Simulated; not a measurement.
# Molecular dynamics of CHBTe

input.yaml

```yaml
crystal:
  periodic: [false, false, false]
  atoms:
    - { symbol: B, position_ang: [-0.540386, 0.835484, 1.955275] }
    - { symbol: C, position_ang: [0.170579, 0.365926, 0.684959] }
    - { symbol: Te, position_ang: [-0.528556, -0.51751, -0.906322] }
    - { symbol: H, position_ang: [0.898353, -0.683901, -1.733913] }
basis:
  gaussian: { orbitals: def2-SVP }
hamiltonian:
  xc: hf
md:
  timestep: 1.0
  n_steps: 250
  ensemble: nvt_nose_hoover
  temperature: 500.0
  initial_velocities: maxwell_boltzmann
  seed: 637505
scf:
  lower_state_search: "off"
```

Launched with:

```bash
$ dft run input.yaml --threads 1 --pin off --max-ram 2048MiB --backend cpu --events-out ev --progress --plain --runs-dir out
```

It starts from a relaxed structure.

Output, in part (one step line in 3, the closing report, with atoms numbered from 0):

```
md step     0: t =     0.00 fs  T =   500.0 K  F+E_penalty+E_count = -8975.36162919 eV  E_kin = 0.129260 eV  conserved = -8975.23236919 eV  (37 SCF iters)
md step     3: t =     3.00 fs  T =   397.2 K  F+E_penalty+E_count = -8975.33452219 eV  E_kin = 0.102680 eV  conserved = -8975.23184659 eV  (31 SCF iters)
md step     6: t =     6.00 fs  T =   273.1 K  F+E_penalty+E_count = -8975.30233906 eV  E_kin = 0.070608 eV  conserved = -8975.23176784 eV  (31 SCF iters)
md step     9: t =     9.00 fs  T =   187.8 K  F+E_penalty+E_count = -8975.28032263 eV  E_kin = 0.048559 eV  conserved = -8975.23187166 eV  (36 SCF iters)
md step    12: t =    12.00 fs  T =   136.0 K  F+E_penalty+E_count = -8975.26652847 eV  E_kin = 0.035151 eV  conserved = -8975.23157610 eV  (30 SCF iters)
md step    15: t =    15.00 fs  T =   181.5 K  F+E_penalty+E_count = -8975.27872088 eV  E_kin = 0.046922 eV  conserved = -8975.23214826 eV  (35 SCF iters)
md step    18: t =    18.00 fs  T =   140.6 K  F+E_penalty+E_count = -8975.26744042 eV  E_kin = 0.036345 eV  conserved = -8975.23164960 eV  (33 SCF iters)
md step    21: t =    21.00 fs  T =   178.3 K  F+E_penalty+E_count = -8975.27705574 eV  E_kin = 0.046104 eV  conserved = -8975.23174090 eV  (29 SCF iters)
md step    24: t =    24.00 fs  T =   273.6 K  F+E_penalty+E_count = -8975.30147794 eV  E_kin = 0.070737 eV  conserved = -8975.23196569 eV  (35 SCF iters)
md step    27: t =    27.00 fs  T =   344.3 K  F+E_penalty+E_count = -8975.31894461 eV  E_kin = 0.089000 eV  conserved = -8975.23181712 eV  (36 SCF iters)
md step    30: t =    30.00 fs  T =   394.9 K  F+E_penalty+E_count = -8975.33164325 eV  E_kin = 0.102100 eV  conserved = -8975.23228143 eV  (37 SCF iters)
md step    33: t =    33.00 fs  T =   281.8 K  F+E_penalty+E_count = -8975.30097198 eV  E_kin = 0.072847 eV  conserved = -8975.23169387 eV  (36 SCF iters)
md step    36: t =    36.00 fs  T =   225.2 K  F+E_penalty+E_count = -8975.28570654 eV  E_kin = 0.058211 eV  conserved = -8975.23170000 eV  (26 SCF iters)
md step    39: t =    39.00 fs  T =   244.3 K  F+E_penalty+E_count = -8975.29026454 eV  E_kin = 0.063150 eV  conserved = -8975.23200876 eV  (36 SCF iters)
md step    42: t =    42.00 fs  T =   223.6 K  F+E_penalty+E_count = -8975.28404645 eV  E_kin = 0.057817 eV  conserved = -8975.23187117 eV  (30 SCF iters)
md step    45: t =    45.00 fs  T =   186.4 K  F+E_penalty+E_count = -8975.27375464 eV  E_kin = 0.048176 eV  conserved = -8975.23194809 eV  (39 SCF iters)
md step    48: t =    48.00 fs  T =   161.0 K  F+E_penalty+E_count = -8975.26603368 eV  E_kin = 0.041628 eV  conserved = -8975.23139898 eV  (32 SCF iters)
md step    51: t =    51.00 fs  T =   335.6 K  F+E_penalty+E_count = -8975.31079899 eV  E_kin = 0.086767 eV  conserved = -8975.23201711 eV  (38 SCF iters)
md step    54: t =    54.00 fs  T =   451.1 K  F+E_penalty+E_count = -8975.33912822 eV  E_kin = 0.116620 eV  conserved = -8975.23230884 eV  (36 SCF iters)
md step    57: t =    57.00 fs  T =   373.8 K  F+E_penalty+E_count = -8975.31662206 eV  E_kin = 0.096630 eV  conserved = -8975.23167404 eV  (30 SCF iters)
md step    60: t =    60.00 fs  T =   313.1 K  F+E_penalty+E_count = -8975.29961554 eV  E_kin = 0.080954 eV  conserved = -8975.23196575 eV  (32 SCF iters)
md step    63: t =    63.00 fs  T =   216.9 K  F+E_penalty+E_count = -8975.27302318 eV  E_kin = 0.056071 eV  conserved = -8975.23156975 eV  (27 SCF iters)
md step    66: t =    66.00 fs  T =   205.4 K  F+E_penalty+E_count = -8975.26925978 eV  E_kin = 0.053111 eV  conserved = -8975.23184741 eV  (28 SCF iters)
md step    69: t =    69.00 fs  T =   168.4 K  F+E_penalty+E_count = -8975.25868759 eV  E_kin = 0.043524 eV  conserved = -8975.23198634 eV  (35 SCF iters)
md step    72: t =    72.00 fs  T =    75.2 K  F+E_penalty+E_count = -8975.23335159 eV  E_kin = 0.019448 eV  conserved = -8975.23141970 eV  (27 SCF iters)
md step    75: t =    75.00 fs  T =   126.8 K  F+E_penalty+E_count = -8975.24639880 eV  E_kin = 0.032780 eV  conserved = -8975.23175697 eV  (37 SCF iters)
md step    78: t =    78.00 fs  T =   245.2 K  F+E_penalty+E_count = -8975.27549717 eV  E_kin = 0.063402 eV  conserved = -8975.23150393 eV  (29 SCF iters)
md step    81: t =    81.00 fs  T =   468.5 K  F+E_penalty+E_count = -8975.33120138 eV  E_kin = 0.121111 eV  conserved = -8975.23213969 eV  (38 SCF iters)
md step    84: t =    84.00 fs  T =   522.5 K  F+E_penalty+E_count = -8975.34132908 eV  E_kin = 0.135064 eV  conserved = -8975.23228891 eV  (37 SCF iters)
md step    87: t =    87.00 fs  T =   355.5 K  F+E_penalty+E_count = -8975.29396426 eV  E_kin = 0.091901 eV  conserved = -8975.23150716 eV  (36 SCF iters)
md step    90: t =    90.00 fs  T =   275.8 K  F+E_penalty+E_count = -8975.27105895 eV  E_kin = 0.071313 eV  conserved = -8975.23166813 eV  (35 SCF iters)
md step    93: t =    93.00 fs  T =   281.6 K  F+E_penalty+E_count = -8975.27020760 eV  E_kin = 0.072811 eV  conserved = -8975.23160038 eV  (32 SCF iters)
md step    96: t =    96.00 fs  T =   344.4 K  F+E_penalty+E_count = -8975.28422680 eV  E_kin = 0.089047 eV  conserved = -8975.23215324 eV  (33 SCF iters)
md step    99: t =    99.00 fs  T =   253.0 K  F+E_penalty+E_count = -8975.25725894 eV  E_kin = 0.065398 eV  conserved = -8975.23167149 eV  (40 SCF iters)
md step   102: t =   102.00 fs  T =   232.2 K  F+E_penalty+E_count = -8975.24923750 eV  E_kin = 0.060024 eV  conserved = -8975.23106941 eV  (32 SCF iters)
md step   105: t =   105.00 fs  T =   482.5 K  F+E_penalty+E_count = -8975.31167272 eV  E_kin = 0.124737 eV  conserved = -8975.23230414 eV  (34 SCF iters)
md step   108: t =   108.00 fs  T =   524.0 K  F+E_penalty+E_count = -8975.31667564 eV  E_kin = 0.135456 eV  conserved = -8975.23186082 eV  (36 SCF iters)
md step   111: t =   111.00 fs  T =   425.2 K  F+E_penalty+E_count = -8975.28599705 eV  E_kin = 0.109917 eV  conserved = -8975.23155345 eV  (30 SCF iters)
md step   114: t =   114.00 fs  T =   328.2 K  F+E_penalty+E_count = -8975.25694246 eV  E_kin = 0.084853 eV  conserved = -8975.23148936 eV  (37 SCF iters)
md step   117: t =   117.00 fs  T =   314.6 K  F+E_penalty+E_count = -8975.24983874 eV  E_kin = 0.081328 eV  conserved = -8975.23116803 eV  (25 SCF iters)
md step   120: t =   120.00 fs  T =   445.8 K  F+E_penalty+E_count = -8975.28044943 eV  E_kin = 0.115244 eV  conserved = -8975.23207213 eV  (37 SCF iters)
md step   123: t =   123.00 fs  T =   382.7 K  F+E_penalty+E_count = -8975.25887470 eV  E_kin = 0.098924 eV  conserved = -8975.23160934 eV  (33 SCF iters)
md step   126: t =   126.00 fs  T =   250.0 K  F+E_penalty+E_count = -8975.22084848 eV  E_kin = 0.064618 eV  conserved = -8975.23143278 eV  (30 SCF iters)
md step   129: t =   129.00 fs  T =   168.7 K  F+E_penalty+E_count = -8975.19720744 eV  E_kin = 0.043610 eV  conserved = -8975.23118877 eV  (39 SCF iters)
md step   132: t =   132.00 fs  T =   292.3 K  F+E_penalty+E_count = -8975.22660701 eV  E_kin = 0.075560 eV  conserved = -8975.23107869 eV  (36 SCF iters)
md step   135: t =   135.00 fs  T =   590.0 K  F+E_penalty+E_count = -8975.29922447 eV  E_kin = 0.152524 eV  conserved = -8975.23224202 eV  (39 SCF iters)
md step   138: t =   138.00 fs  T =   600.6 K  F+E_penalty+E_count = -8975.29374448 eV  E_kin = 0.155265 eV  conserved = -8975.23147663 eV  (38 SCF iters)
md step   141: t =   141.00 fs  T =   552.0 K  F+E_penalty+E_count = -8975.27418530 eV  E_kin = 0.142708 eV  conserved = -8975.23131703 eV  (36 SCF iters)
md step   144: t =   144.00 fs  T =   566.5 K  F+E_penalty+E_count = -8975.27127687 eV  E_kin = 0.146457 eV  conserved = -8975.23129041 eV  (35 SCF iters)
md step   147: t =   147.00 fs  T =   659.7 K  F+E_penalty+E_count = -8975.28849129 eV  E_kin = 0.170545 eV  conserved = -8975.23149743 eV  (36 SCF iters)
md step   150: t =   150.00 fs  T =   650.3 K  F+E_penalty+E_count = -8975.27908799 eV  E_kin = 0.168118 eV  conserved = -8975.23238713 eV  (39 SCF iters)
md step   153: t =   153.00 fs  T =   246.3 K  F+E_penalty+E_count = -8975.16768226 eV  E_kin = 0.063670 eV  conserved = -8975.23059650 eV  (34 SCF iters)
md step   156: t =   156.00 fs  T =   184.8 K  F+E_penalty+E_count = -8975.14980191 eV  E_kin = 0.047776 eV  conserved = -8975.23044463 eV  (32 SCF iters)
md step   159: t =   159.00 fs  T =   564.0 K  F+E_penalty+E_count = -8975.24523744 eV  E_kin = 0.145797 eV  conserved = -8975.23208162 eV  (37 SCF iters)
md step   162: t =   162.00 fs  T =   695.1 K  F+E_penalty+E_count = -8975.27151210 eV  E_kin = 0.179700 eV  conserved = -8975.23168191 eV  (34 SCF iters)
md step   165: t =   165.00 fs  T =   572.7 K  F+E_penalty+E_count = -8975.23254289 eV  E_kin = 0.148055 eV  conserved = -8975.23126106 eV  (36 SCF iters)
md step   168: t =   168.00 fs  T =   457.2 K  F+E_penalty+E_count = -8975.19673687 eV  E_kin = 0.118206 eV  conserved = -8975.23042290 eV  (26 SCF iters)
md step   171: t =   171.00 fs  T =   671.5 K  F+E_penalty+E_count = -8975.24772638 eV  E_kin = 0.173592 eV  conserved = -8975.23149542 eV  (36 SCF iters)
md step   174: t =   174.00 fs  T =   729.4 K  F+E_penalty+E_count = -8975.25621759 eV  E_kin = 0.188574 eV  conserved = -8975.23210029 eV  (38 SCF iters)
md step   177: t =   177.00 fs  T =   421.9 K  F+E_penalty+E_count = -8975.16980072 eV  E_kin = 0.109081 eV  conserved = -8975.23040762 eV  (40 SCF iters)
md step   180: t =   180.00 fs  T =   349.0 K  F+E_penalty+E_count = -8975.14822757 eV  E_kin = 0.090226 eV  conserved = -8975.23094831 eV  (40 SCF iters)
md step   183: t =   183.00 fs  T =   428.6 K  F+E_penalty+E_count = -8975.16532325 eV  E_kin = 0.110811 eV  conserved = -8975.23070549 eV  (44 SCF iters)
md step   186: t =   186.00 fs  T =   633.4 K  F+E_penalty+E_count = -8975.21474265 eV  E_kin = 0.163737 eV  conserved = -8975.23163635 eV  (44 SCF iters)
md step   189: t =   189.00 fs  T =   533.2 K  F+E_penalty+E_count = -8975.18368849 eV  E_kin = 0.137841 eV  conserved = -8975.23138748 eV  (39 SCF iters)
md step   192: t =   192.00 fs  T =   268.5 K  F+E_penalty+E_count = -8975.11099227 eV  E_kin = 0.069419 eV  conserved = -8975.22997754 eV  (31 SCF iters)
md step   195: t =   195.00 fs  T =   370.1 K  F+E_penalty+E_count = -8975.13586009 eV  E_kin = 0.095667 eV  conserved = -8975.23083370 eV  (39 SCF iters)
md step   198: t =   198.00 fs  T =   603.3 K  F+E_penalty+E_count = -8975.19236349 eV  E_kin = 0.155975 eV  conserved = -8975.23040849 eV  (33 SCF iters)
md step   201: t =   201.00 fs  T =  1001.1 K  F+E_penalty+E_count = -8975.29116441 eV  E_kin = 0.258815 eV  conserved = -8975.23170000 eV  (37 SCF iters)
md step   204: t =   204.00 fs  T =  1004.9 K  F+E_penalty+E_count = -8975.28614854 eV  E_kin = 0.259784 eV  conserved = -8975.23198303 eV  (39 SCF iters)
md step   207: t =   207.00 fs  T =   657.4 K  F+E_penalty+E_count = -8975.18960613 eV  E_kin = 0.169940 eV  conserved = -8975.22950375 eV  (33 SCF iters)
md step   210: t =   210.00 fs  T =   824.2 K  F+E_penalty+E_count = -8975.23157468 eV  E_kin = 0.213060 eV  conserved = -8975.23174250 eV  (38 SCF iters)
md step   213: t =   213.00 fs  T =   744.7 K  F+E_penalty+E_count = -8975.20743226 eV  E_kin = 0.192514 eV  conserved = -8975.23162411 eV  (35 SCF iters)
md step   216: t =   216.00 fs  T =   349.5 K  F+E_penalty+E_count = -8975.10181862 eV  E_kin = 0.090364 eV  conserved = -8975.23022639 eV  (35 SCF iters)
md step   219: t =   219.00 fs  T =   269.0 K  F+E_penalty+E_count = -8975.07983057 eV  E_kin = 0.069541 eV  conserved = -8975.23006486 eV  (35 SCF iters)
md step   222: t =   222.00 fs  T =   662.6 K  F+E_penalty+E_count = -8975.18086531 eV  E_kin = 0.171308 eV  conserved = -8975.23091557 eV  (34 SCF iters)
md step   225: t =   225.00 fs  T =   982.6 K  F+E_penalty+E_count = -8975.26245228 eV  E_kin = 0.254019 eV  conserved = -8975.23264593 eV  (39 SCF iters)
md step   228: t =   228.00 fs  T =   601.4 K  F+E_penalty+E_count = -8975.15896935 eV  E_kin = 0.155468 eV  conserved = -8975.22996733 eV  (40 SCF iters)
md step   231: t =   231.00 fs  T =   520.8 K  F+E_penalty+E_count = -8975.13698609 eV  E_kin = 0.134639 eV  conserved = -8975.23006364 eV  (38 SCF iters)
md step   234: t =   234.00 fs  T =   752.6 K  F+E_penalty+E_count = -8975.19724042 eV  E_kin = 0.194566 eV  conserved = -8975.23187515 eV  (43 SCF iters)
md step   237: t =   237.00 fs  T =   601.4 K  F+E_penalty+E_count = -8975.15532666 eV  E_kin = 0.155461 eV  conserved = -8975.23042874 eV  (42 SCF iters)
md step   240: t =   240.00 fs  T =   434.0 K  F+E_penalty+E_count = -8975.11171561 eV  E_kin = 0.112191 eV  conserved = -8975.23100006 eV  (37 SCF iters)
md step   243: t =   243.00 fs  T =   209.2 K  F+E_penalty+E_count = -8975.05186261 eV  E_kin = 0.054090 eV  conserved = -8975.22979244 eV  (38 SCF iters)
md step   246: t =   246.00 fs  T =   359.5 K  F+E_penalty+E_count = -8975.09053088 eV  E_kin = 0.092938 eV  conserved = -8975.23006893 eV  (30 SCF iters)
md step   249: t =   249.00 fs  T =   730.1 K  F+E_penalty+E_count = -8975.18705816 eV  E_kin = 0.188752 eV  conserved = -8975.23182938 eV  (39 SCF iters)
md step   250: t =   250.00 fs  T =   754.5 K  F+E_penalty+E_count = -8975.19279099 eV  E_kin = 0.195059 eV  conserved = -8975.23167870 eV  (42 SCF iters)
Total energy: -8975.19279099 eV, -329.8322514649 hartree
Atom 0 at    -0.361896     1.056743     2.132164 Å, force     0.142427    -0.712174    -0.727974 eV/Å
Atom 1 at    -0.051645     0.243618     0.852697 Å, force    -0.570638     0.314235    -0.409121 eV/Å
Atom 2 at    -0.523161    -0.527972    -0.938339 Å, force    -0.095556     0.476337     1.550548 eV/Å
Atom 3 at     0.949187    -0.275032    -1.576678 Å, force     0.523767    -0.078397    -0.413453 eV/Å
Dipole moment:    -0.038973    -0.589337    -0.912041 e Å
```

All steps were run. The conserved energy stayed within 0.74 meV per atom of its start (net change 0.17 meV per atom), so the integration is sound. A run of 0.25 ps of so small a system gives no equilibrium averages.

The same pairs are bonded in the first frame and the last. Pairs count as bonded within 1.25 times the sum of covalent radii (0.12 Å more for H–H).

Last frame:

```xyz
4
Properties=species:S:1:pos:R:3
B -0.362 1.057 2.132
C -0.052 0.244 0.853
Te -0.523 -0.528 -0.938
H 0.949 -0.275 -1.577
```

The run took 2.9 min on 1 thread of Arm Neoverse V2, on a shared host, peak memory 0.099 GiB.
